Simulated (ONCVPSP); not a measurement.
## Plane-wave convergence, ONCV potential for Po (Z = 84)

* Element: Po (Z = 84)
* Generator: ONCVPSP 4.0.1
* Type: optimised norm-conserving Vanderbilt (ONCV)
* Functional: PBEsol
* Relativity: scalar-relativistic
* Frozen core: [Kr] 4d10 4f14 5s2
* Valence charge: 22
* Reference configuration: 5p6 5d10 6s2 6p2 (charge +2)
* Partial waves: 6s: rc 1.90 bohr, ncon 3, nbas 6, qcut 2.8 1/bohr, 1 projector; 5p+6p: rc 1.25 bohr, ncon 4, nbas 8, qcut 12.8 1/bohr, 2 projectors; 5d: rc 1.25 bohr, ncon 4, nbas 7, qcut 6.6 1/bohr, 2 projectors, debl 0.5 Ha
* Local potential: polynomial inside 1.05 bohr (lpopt 5, dvloc0 1 Ha)
* Core correction: Teter function, fcfact 5.7, rcfact 1.7

In the d channel the program set the typed energies aside and used -1.892, 0.250 Ha.

Q: For each optimised wave give the share of its norm inside rc, the residual kinetic energy above qcut (Ha) and the cutoffs (Ha) for errors of 10, 1, 0.1 and 0.01 mHa per electron.

A:

```tsv
wave	norm inside rc	residual KE	10 mHa	1 mHa	0.1 mHa	0.01 mHa
6s	0.491	2.8e-02	8.7	23.6	41.6	92.7
5p	0.864	9.5e-08	42.1	53.3	62.1	69.1
6p	0.054	4.3e-08	33.9	48.4	59.2	67.7
5d	0.630	1.1e-02	22.0	41.8	88.5	107.0
d projector 2	0.031	1.7e-03	16.9	22.9	37.3	76.8
```

The occupied waves need 53 Ha and 89 Ha for 1 and 0.1 mHa. Note: ghosts flagged at negative energy: s at -328.5 eV; GHOST(+) flagged for s at 2.53 eV. A true bound ghost makes a file unfit for plane-wave use.

Time and hardware: the ONCVPSP run behind this took 5.8 s (wall time) on one thread (processor not recorded).
